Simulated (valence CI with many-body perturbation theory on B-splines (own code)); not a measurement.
Fl⁸¹⁺: electric-dipole lines

Computed by configuration interaction combined with many-body perturbation theory (CI+MBPT): five valence electrons over a frozen Dirac-Fock core [Ar] 3d10, a basis of 9 s, 9 p, 8 d, 6 f, 3 g, 1 h functions for each j, with the one-electron correlation potential Σ1 (screened to all orders), the two-electron term Σ2, the three-electron term Σ3, Breit, model QED; selected single and double excitations, second order for the rest (own B-spline code, finite nucleus).

No measured spectrum was set against this ion. As an estimate, large intervals hold to a few tenths of a per cent, small ones and those within an open d or f shell to about a per cent. Among the levels kept, up to 620 cm⁻¹ of a level comes from second order outside the variational space, and about a tenth of that is noise between levels of different J, which matters for small intervals. The start configuration was taken from a lighter ion of the sequence.

Lines 101 to 150 of 248 in falling wavelength, among levels below 141.85 Ry, chosen from the strongest by gf and those to the six lowest levels. Wavelengths and rates use the calculated energies. Electric multipoles are in the length gauge, E1 and E2 with the static RPA response of the core. Weak lines are less certain than strong ones. Lines between different terms over intervals too small for the method are left out, as are lines whose strength nearly cancels. Where a level lies close to another of its J and parity, the split of strength between their lines is uncertain. The highest levels of a list are the least certain.

Levels are named by their leading jj configuration (3d3/2^4 stands for four electrons in 3d with j = 3/2), which in mixed levels can hold well under half, so a name can repeat and another be missing. Letters in brackets count levels of one name in rising energy.

```tsv
λ vac (Å)	Upper	Lower	A (s⁻¹)	log gf	Branch %
25.02	(4s^2 4p1/2 4d3/2 4d5/2) J=5/2 [a]	(4s^2 4p1/2 4p3/2 4d3/2) J=7/2	7.53e+10	-1.37	2.3
25.01	(4s^2 4p1/2 4d3/2 4d5/2) J=9/2	(4s^2 4p1/2 4p3/2 4d3/2) J=7/2	4.13e+11	-0.41	82.3
24.98	(4s^2 4p1/2 4p3/2 4f5/2) J=5/2 [b]	(4s^2 4p1/2 4p3/2 4d3/2) J=5/2 [b]	6.12e+11	-0.46	2.3
24.91	(4s^2 4p1/2 4p3/2 4d5/2) J=5/2 [a]	(4s^2 4p1/2 4p3/2^2) J=5/2	1.22e+12	-0.17	71.2
24.69	(4s^2 4p1/2 4d3/2 4d5/2) J=7/2 [a]	(4s^2 4p1/2 4p3/2 4d3/2) J=5/2 [a]	5.64e+11	-0.39	43.7
24.64	(4s^2 4p1/2 4p3/2 4d5/2) J=3/2 [a]	(4s^2 4p1/2 4p3/2^2) J=3/2	1.55e+12	-0.25	86.1
24.63	(4s^2 4p1/2 4d3/2 4d5/2) J=5/2 [a]	(4s^2 4p1/2 4p3/2 4d3/2) J=3/2 [a]	4.69e+11	-0.59	14.3
24.62	(4s^2 4p1/2 4p3/2 4f5/2) J=3/2 [b]	(4s^2 4p1/2 4p3/2 4d3/2) J=3/2 [b]	1.24e+12	-0.35	7.3
24.60	(4s 4p1/2^2 4p3/2 4d5/2) J=5/2 [a]	(4s 4p1/2^2 4p3/2^2) J=5/2	1.68e+12	-0.04	26.0
24.55	(4s 4p1/2^2 4p3/2 4d5/2) J=1/2	(4s 4p1/2^2 4p3/2^2) J=3/2	2.10e+11	-1.42	7.0
24.53	(4s^2 4p1/2 4d3/2 4d5/2) J=5/2 [a]	(4s^2 4p1/2 4p3/2 4d3/2) J=5/2 [a]	1.20e+12	-0.19	36.6
24.48	(4s 4p1/2^2 4p3/2 4d5/2) J=1/2	(4s 4p1/2^2 4p3/2^2) J=1/2	2.52e+12	-0.34	84.7
24.47	(4s^2 4p1/2 4p3/2 4d5/2) J=5/2 [a]	(4s^2 4p1/2 4p3/2^2) J=3/2	4.29e+11	-0.64	25.0
24.46	(4s^2 4p1/2^2 4d5/2) J=5/2	(4s^2 4p1/2^2 4p3/2) J=3/2	2.41e+12	0.11	100.0
24.42	(4s^2 4p1/2 4p3/2 4f5/2) J=1/2	(4s^2 4p1/2 4p3/2 4d3/2) J=1/2 [b]	1.22e+12	-0.66	66.5
24.38	(4s 4p1/2^2 4p3/2 4d5/2) J=3/2 [b]	(4s 4p1/2^2 4p3/2^2) J=3/2	3.04e+11	-0.96	1.3
24.35	(4s^2 4p1/2 4p3/2 4d5/2) J=3/2 [b]	(4s^2 4p1/2 4p3/2^2) J=1/2	2.40e+12	-0.07	85.2
24.35	(4s^2 4p1/2 4p3/2 4f5/2) J=1/2	(4s^2 4p1/2 4p3/2 4d3/2) J=3/2 [b]	2.67e+11	-1.32	14.5
24.34	(4s^2 4p1/2 4d3/2 4d5/2) J=3/2 [a]	(4s^2 4p1/2 4p3/2 4d3/2) J=1/2 [a]	5.61e+11	-0.70	17.2
24.34	(4s^2 4p1/2 4d3/2 4d5/2) J=5/2 [b]	(4s^2 4p1/2 4p3/2 4d3/2) J=3/2 [b]	2.99e+12	0.20	6.1
24.33	(4s^2 4p1/2 4d3/2 4d5/2) J=3/2 [a]	(4s^2 4p1/2 4p3/2 4d3/2) J=3/2 [a]	1.61e+12	-0.24	49.4
24.32	(4s 4p1/2^2 4p3/2 4d5/2) J=3/2 [b]	(4s 4p1/2^2 4p3/2^2) J=1/2	2.01e+12	-0.15	8.9
24.31	(4s^2 4p1/2 4d3/2 4d5/2) J=3/2 [b]	(4s^2 4p1/2 4p3/2 4d3/2) J=1/2 [b]	2.42e+12	-0.07	4.1
24.27	(4s^2 4p1/2 4p3/2 4d5/2) J=1/2	(4s^2 4p1/2 4p3/2^2) J=1/2	2.89e+12	-0.29	86.4
24.23	(4s^2 4p1/2 4d3/2 4d5/2) J=3/2 [a]	(4s^2 4p1/2 4p3/2 4d3/2) J=5/2 [a]	2.91e+11	-0.99	8.9
24.20	(4s 4p1/2^2 4p3/2 4d5/2) J=7/2 [a]	(4s 4p1/2^2 4p3/2^2) J=5/2	2.28e+12	0.20	53.1
24.20	(4s^2 4p1/2 4d3/2 4d5/2) J=1/2	(4s^2 4p1/2 4p3/2 4d3/2) J=1/2 [a]	2.23e+12	-0.41	76.0
24.19	(4s^2 4p1/2 4d3/2 4d5/2) J=1/2	(4s^2 4p1/2 4p3/2 4d3/2) J=3/2 [a]	6.04e+11	-0.98	20.6
24.17	(4s 4p1/2^2 4p3/2 4d5/2) J=5/2 [b]	(4s 4p1/2^2 4p3/2^2) J=3/2	3.94e+12	0.32	18.0
24.15	(4s^2 4p1/2 4p3/2 4d5/2) J=5/2 [b]	(4s^2 4p1/2 4p3/2^2) J=5/2	7.22e+11	-0.42	14.8
24.06	(4s 4p1/2^2 4p3/2 4d5/2) J=3/2 [a]	(4s 4p1/2^2 4p3/2^2) J=5/2	3.47e+11	-0.92	6.3
24.04	(4s^2 4p1/2 4d3/2 4d5/2) J=3/2 [b]	(4s^2 4p1/2 4p3/2 4d3/2) J=5/2 [b]	9.02e+10	-1.51	0.2
23.97	(4s^2 4p1/2 4p3/2 4d5/2) J=7/2 [b]	(4s^2 4p1/2 4p3/2^2) J=5/2	4.19e+12	0.46	99.8
23.93	(4s^2 4p1/2 4p3/2 4d3/2) J=5/2 [a]	(4s^2 4p1/2^2 4f5/2) J=5/2	3.02e+06	-5.81	0.0
23.84	(4s^2 4p1/2 4p3/2 4d3/2) J=3/2 [a]	(4s^2 4p1/2^2 4f5/2) J=5/2	3.26e+08	-3.95	0.0
23.78	(4s^2 4p1/2 4p3/2 4f5/2) J=7/2 [b]	(4s^2 4p1/2 4p3/2 4d3/2) J=7/2	1.24e+11	-1.08	0.3
23.75	(4s^2 4p1/2 4p3/2 4d5/2) J=3/2 [b]	(4s^2 4p1/2 4p3/2^2) J=5/2	3.01e+11	-0.99	10.7
23.75	(4s^2 4p1/2 4p3/2 4d5/2) J=5/2 [b]	(4s^2 4p1/2 4p3/2^2) J=3/2	4.15e+12	0.32	85.0
23.69	(4s 4p1/2^2 4p3/2 4d5/2) J=7/2 [b]	(4s 4p1/2^2 4p3/2^2) J=5/2	1.69e+12	0.06	7.3
23.61	(4s^2 4p1/2 4d3/2 4d5/2) J=7/2 [b]	(4s^2 4p1/2 4p3/2 4d3/2) J=5/2 [b]	4.20e+12	0.45	11.4
23.61	(4s^2 4p1/2^2 4f5/2) J=5/2	(4s^2 4p1/2^2 4d3/2) J=3/2	1.82e+12	-0.04	98.4
23.54	(4s^2 4p1/2 4p3/2 4f5/2) J=5/2 [a]	(4s^2 4p1/2 4p3/2 4d3/2) J=3/2 [a]	2.42e+12	0.08	85.6
23.49	(4s^2 4p1/2 4p3/2 4d3/2) J=7/2	(4s^2 4p1/2^2 4f5/2) J=5/2	1.54e+09	-2.99	7.2
23.46	(4s^2 4p1/2 4p3/2 4f5/2) J=7/2 [a]	(4s^2 4p1/2 4p3/2 4d3/2) J=5/2 [a]	2.94e+12	0.29	92.7
23.45	(4s^2 4p1/2 4p3/2 4f5/2) J=3/2 [a]	(4s^2 4p1/2 4p3/2 4d3/2) J=1/2 [a]	1.72e+12	-0.25	70.8
23.44	(4s^2 4p1/2 4p3/2 4f5/2) J=3/2 [a]	(4s^2 4p1/2 4p3/2 4d3/2) J=3/2 [a]	1.72e+11	-1.25	7.1
23.36	(4s^2 4p1/2 4p3/2 4d5/2) J=3/2 [b]	(4s^2 4p1/2 4p3/2^2) J=3/2	1.60e+09	-3.28	0.1
23.34	(4s^2 4p1/2 4p3/2 4f5/2) J=7/2 [b]	(4s^2 4p1/2 4p3/2 4d3/2) J=5/2 [a]	4.45e+10	-1.54	0.1
23.32	(4s^2 4p1/2 4p3/2 4f5/2) J=5/2 [b]	(4s^2 4p1/2 4p3/2 4d3/2) J=3/2 [a]	7.74e+10	-1.42	0.3
23.28	(4s^2 4p1/2 4p3/2 4d5/2) J=1/2	(4s^2 4p1/2 4p3/2^2) J=3/2	2.82e+11	-1.34	8.4
```

Run time: the run behind this took 4 min of wall time on one thread of Arm Neoverse V1. The host was shared with other jobs.
